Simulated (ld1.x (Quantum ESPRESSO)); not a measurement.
## Pseudopotential generation for Os (Z = 76): ultrasoft, PBEsol, scalar-relativistic.

The input file (ld1.x (Quantum ESPRESSO) 7.5):

```
&input
   title='Os', zed=76., rel=1, dft='PBESOL', iswitch=3,
   config='[Xe] 4f14 5d6 6s2 6p0',
   nld=4, rlderiv=2.20, eminld=-9.0, emaxld=5.0, deld=0.04
 /
 &inputp
   pseudotype=3, tm=.true., lloc=-2, rcloc=1.75,
   nlcc=.false.,
   which_augfun='PSQ', rmatch_augfun=1.10,
   file_pseudopw='Os.UPF', file_wfcaegen='ae.wfc', file_wfcncgen='nc.wfc', file_beta='beta', file_chi='chi', file_wfcusgen='us.wfc'
 /
8
5S  1  0   2.00   0.00  1.30  1.45  0.0
6S  2  0   2.00   0.00  1.30  1.45  0.0
5P  2  1   6.00   0.00  1.55  1.60  0.0
6P  3  1   0.00   0.00  1.55  1.60  0.0
5D  3  2   6.00   0.00  1.80  2.00  0.0
5D  3  2   0.00   0.75  1.80  2.00  0.0
4F  4  3  14.00   0.00  1.10  1.15  0.0
4F  4  3   0.00  -3.35  1.10  1.15  0.0
 &test
   configts(1)='4f14 5s2 5p6 5d6 6s2 6p0'
 /
```

Command:

```bash
ld1.x < Os.in > Os.out
```

The program printed (shortened: banner, matrices, multipoles, cross overlaps and the repeated all-electron block are left out):

```
Program LD1 v.7.5
     --------------------------- All-electron run ----------------------------

     Os
     scalar relativistic calculation

     atomic number is 76.00
     dft =PBESOL   lsd =0 sic =0 latt =0  beta=0.20 tr2=1.0E-14
     Exchange-correlation= PBESOL
                           (   1   4  10   8   0   0   0)
     mesh =1275 r(mesh) =  98.91557 a.u. xmin = -7.00 dx = 0.01250
     1 Ry =  13.60569312 eV, c = 137.03599908

     n l     nl                  e(Ry)          e(Ha)          e(eV)
     1 0     1S 1( 2.00)     -5428.1758     -2714.0879    -73854.0935
     2 0     2S 1( 2.00)      -945.3856      -472.6928    -12862.6268
     2 1     2P 1( 6.00)      -823.2099      -411.6050    -11200.3415
     3 0     3S 1( 2.00)      -219.9895      -109.9948     -2993.1102
     3 1     3P 1( 6.00)      -184.1242       -92.0621     -2505.1369
     4 0     4S 1( 2.00)       -46.4009       -23.2004      -631.3158
     4 1     4P 1( 6.00)       -34.6380       -17.3190      -471.2743
     3 2     3D 1(10.00)      -144.0654       -72.0327     -1960.1092
     5 0     5S 1( 2.00)        -6.7323        -3.3662       -91.5981
     5 1     5P 1( 6.00)        -3.7382        -1.8691       -50.8611
     4 2     4D 1(10.00)       -20.0430       -10.0215      -272.6991
     4 3     4F 1(14.00)        -3.8235        -1.9118       -52.0217
     5 2     5D 1( 6.00)        -0.4620        -0.2310        -6.2855
     6 0     6S 1( 2.00)        -0.4548        -0.2274        -6.1873
     6 1     6P 1( 0.00)        -0.0906        -0.0453        -1.2329

     final scf error:  2.9E-16 reached in  29 iterations

     Etot =  -34497.821360 Ry,  -17248.910680 Ha, -469366.770842 eV

     Ekin =   38242.691081 Ry,   19121.345541 Ha,  520318.319048 eV
     Encl =  -85517.352213 Ry,  -42758.676107 Ha,-1163522.850902 eV
     Eh   =   13443.271206 Ry,    6721.635603 Ha,  182905.022594 eV
     Exc  =    -666.431434 Ry,    -333.215717 Ha,   -9067.261582 eV

     normalization and overlap integrals

     s(1S/1S) =  1.000000  <r> =   0.0177  <r2> =    0.0004  r(max) =   0.0110
     s(2S/2S) =  1.000000  <r> =   0.0749  <r2> =    0.0066  r(max) =   0.0636
     s(2P/2P) =  1.000000  <r> =   0.0673  <r2> =    0.0055  r(max) =   0.0520
     s(3S/3S) =  1.000000  <r> =   0.1939  <r2> =    0.0430  r(max) =   0.1794
     s(3P/3P) =  1.000000  <r> =   0.1946  <r2> =    0.0439  r(max) =   0.1772
     s(4S/4S) =  1.000000  <r> =   0.4319  <r2> =    0.2106  r(max) =   0.4042
     s(4P/4P) =  1.000000  <r> =   0.4596  <r2> =    0.2402  r(max) =   0.4250
     s(3D/3D) =  1.000000  <r> =   0.1762  <r2> =    0.0364  r(max) =   0.1450
     s(5S/5S) =  1.000000  <r> =   1.0056  <r2> =    1.1355  r(max) =   0.9110
     s(5P/5P) =  1.000000  <r> =   1.1694  <r2> =    1.5497  r(max) =   1.0323
     s(4D/4D) =  1.000000  <r> =   0.4891  <r2> =    0.2769  r(max) =   0.4357
     s(4F/4F) =  1.000000  <r> =   0.5566  <r2> =    0.3823  r(max) =   0.4042
     s(5D/5D) =  1.000000  <r> =   1.8164  <r2> =    3.9945  r(max) =   1.3590
     s(6S/6S) =  1.000000  <r> =   2.9655  <r2> =   10.0668  r(max) =   2.4763
     s(6P/6P) =  1.000000  <r> =   4.6432  <r2> =   25.6773  r(max) =   3.5140

     ------------------------ End of All-electron run ------------------------

     --------------------- Generating US pseudopotential ---------------------

      Generating local potential from pseudized AE potential:
      Matching radius rcloc =   1.7500
      Enforcing V''(0)=0 (lloc=-2)

      Local pseudo, rcloc= 1.767 Estimated cut-off energy=    10.40 Ry
      Wfc-us  5S rcutus= 1.447  Estimated cut-off energy=    25.71 Ry
      Wfc-us  6S rcutus= 1.447  Estimated cut-off energy=    49.70 Ry
      Wfc-us  5P rcutus= 1.599  Estimated cut-off energy=    32.66 Ry
      Wfc-us  6P rcutus= 1.599  Estimated cut-off energy=    55.91 Ry
      Wfc-us  5D rcutus= 2.002  Estimated cut-off energy=    28.81 Ry
      Wfc-us  5D rcutus= 2.002  Estimated cut-off energy=    36.79 Ry
      Wfc-us  4F rcutus= 1.155  Estimated cut-off energy=   122.48 Ry
      Wfc-us  4F rcutus= 1.155  Estimated cut-off energy=   141.08 Ry

     Q pseudized with Bessel functions
     Expected ecutrho=     520.5155 due to l1=  3   l2=  3

     ------------------- End of pseudopotential generation -------------------

     Computing logarithmic derivative in   2.19907
     Computing logarithmic derivative in   2.19907
     Computing the partial wave expansion
     R is outside the sphere for l=    0 j= 0.00
     R is outside the sphere for l=    0 j= 0.00
     R is outside the sphere for l=    1 j= 0.00
     R is outside the sphere for l=    1 j= 0.00
     R is outside the sphere for l=    2 j= 0.00
     R is outside the sphere for l=    2 j= 0.00
     R is outside the sphere for l=    3 j= 0.00
     R is outside the sphere for l=    3 j= 0.00

     ---------------------- Testing the pseudopotential ----------------------

     Os
     scalar relativistic calculation

     atomic number is 76.00   valence charge is 30.00
     dft =PBESOL   lsd =0 sic =0 latt =0  beta=0.20 tr2=1.0E-14
     mesh =1275 r(mesh) =  98.91557 xmin = -7.00 dx = 0.01250

     n l     nl             e AE (Ry)        e PS (Ry)    De AE-PS (Ry)
     4 3     4F   1(14.00)       -3.82352       -3.82380        0.00028
     1 0     5S   1( 2.00)       -6.73233       -6.73226       -0.00007
     2 1     5P   1( 6.00)       -3.73822       -3.73817       -0.00006
     3 2     5D   1( 6.00)       -0.46198       -0.46196       -0.00001
     2 0     6S   1( 2.00)       -0.45476       -0.45473       -0.00003
     3 1     6P   1( 0.00)       -0.09062       -0.09062        0.00000

     eps = 9.9E-15  iter = 11

     Etot =  -34497.821360 Ry,  -17248.910680 Ha, -469366.770842 eV
     Etotps =  -885.977252 Ry,    -442.988626 Ha,  -12054.334599 eV

     Ekin =     148.864689 Ry,      74.432345 Ha,    2025.407280 eV
     Encl =   -1720.411553 Ry,    -860.205777 Ha,  -23407.391639 eV
     Ehrt =     812.756071 Ry,     406.378035 Ha,   11058.109683 eV
     Ecxc =     -63.044690 Ry,     -31.522345 Ha,    -857.766698 eV
     Epseu=     -64.141769 Ry,     -32.070884 Ha,    -872.693224 eV

     ---------------------- End of pseudopotential test ----------------------
```

Generation and configuration tests took about 3.4 s on one core of a shared server CPU.
